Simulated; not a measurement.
The numbers below are computed, except where a source is named.
Species: Ra V. Configuration: [Hg] 6p4 (the NIST ground configuration). Level of theory: scalar-relativistic Kohn-Sham, r2SCAN, spin-unpolarised, spherical densities, finite nucleus; meta-GGA in the generalised Kohn-Sham scheme; Fermi nuclear charge, rms radius 5.7211 fm (a radial shooting solver on a logarithmic mesh with Libxc functionals).

Normalised radial functions P(r) = r R(r), r in bohr:

r              5s       6s
0.001415   0.1549   0.0690
0.002233   0.2005   0.0893
0.003523   0.2442   0.1087
0.005559   0.2663   0.1185
0.008771   0.2308   0.1026
0.01384    0.0916   0.0406
0.02183   -0.1602  -0.0715
0.03445   -0.3878  -0.1726
0.05435   -0.2597  -0.1144
0.08575    0.3306   0.1489
0.1353     0.4937   0.2146
0.2135    -0.4860  -0.2262
0.3368    -0.5708  -0.2100
0.5314     1.0273   0.4815
0.8383     1.2354   0.0545
1.323      0.3235  -0.8896
2.087      0.0190  -0.6676
3.293      0.0002  -0.1276
5.195      0.0000  -0.0041
8.196      0.0000  0.0000

5s: eigenvalue -283.67 eV, 4 radial nodes at r = 0.0167, 0.0680, 0.176, 0.402 bohr, <r> = 0.733 bohr, 90 % of the charge inside 1.04 bohr. 6s: eigenvalue -70.764 eV, 5 radial nodes at r = 0.0166, 0.0678, 0.174, 0.386, 0.857 bohr, <r> = 1.63 bohr, 90 % of the charge inside 2.31 bohr.

Run time: the calculation behind this took 0.15 s of wall time on one thread (processor not recorded).
